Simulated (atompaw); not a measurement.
Scattering properties, PAW (atompaw) potential for Am

atompaw 4.2.0.5 input, output lines left out:

```
Am 95
GGA-PBESOL scalarrelativistic loggrid 2001 logderivrange -6 5 276
7 7 6 5 0 0
7 0 1.75
7 1 0
6 2 0
5 3 7
0 0 0
c
c
c
c
c
v
v
c
c
c
c
v
v
c
c
c
v
c
v
3
3.00 2.20 2.55 1.80
n
n
y
5.1
n
y
0.2
n
modrrkj vanderbiltortho sinc
bessel
2.50
3.00
1.90
3.00
3.00
3.00
3.00
3.00
```

The phase is arctan(r·u′/u) with u = r·R(r), unwrapped; energies in Ry, scanned from -6 to 5 Ry. A pole is an energy at which the radial function vanishes at the test radius. The pseudo phase is shifted by a multiple of π to meet the all-electron one at the reference energy, and phase errors are pseudo minus all-electron; the curves can meet again beyond the range given. Levels narrower than the energy grid can be missing from the lists of poles. n/a: not evaluated, since a narrow level or a reset projector energy made the automatic matching unsafe.

| channel | radius (bohr) | reference energy (Ry) | poles, all-electron | poles, pseudo | unbroken range about the reference energy with phases within 0.05 rad | phase error 1 Ry above the reference energy (rad) |
| --- | --- | --- | --- | --- | --- | --- |
| s | 3.01 | -0.38 | -3.81, 2.20 | -3.81, 2.10 | below 3.6 | -0.003 |
| p | 3.01 | -0.14 | -1.59, 4.03 | -1.59, 3.96 | the whole range | -0.002 |
| d | 3.01 | -0.18 | 0.83 | 0.82 | below 3.0 | -0.003 |
| f | 3.01 | -0.30 | -0.21, 3.84 | 4.47 | n/a | n/a |

Phases in the p channel:

```
E (Ry)  all-electron  pseudo
 -6.00         1.424   1.424
 -5.52         1.416   1.416
 -5.04         1.407   1.407
 -4.56         1.395   1.395
 -4.08         1.381   1.381
 -3.60         1.361   1.361
 -3.12         1.331   1.331
 -2.64         1.272   1.272
 -2.16         1.029   1.029
 -1.68        -1.490  -1.490
 -1.20        -1.717  -1.717
 -0.72        -1.804  -1.804
 -0.24        -1.895  -1.895
  0.24        -2.046  -2.046
  0.72        -2.412  -2.413
  1.20        -3.437  -3.442
  1.68        -4.203  -4.207
  2.16        -4.456  -4.459
  2.64        -4.569  -4.572
  3.12        -4.635  -4.638
  3.60        -4.680  -4.684
  4.08        -4.716  -4.721
  4.56        -4.747  -4.755
```

Cost: the atompaw run behind this took 25 s (wall time) on one thread (processor not recorded).
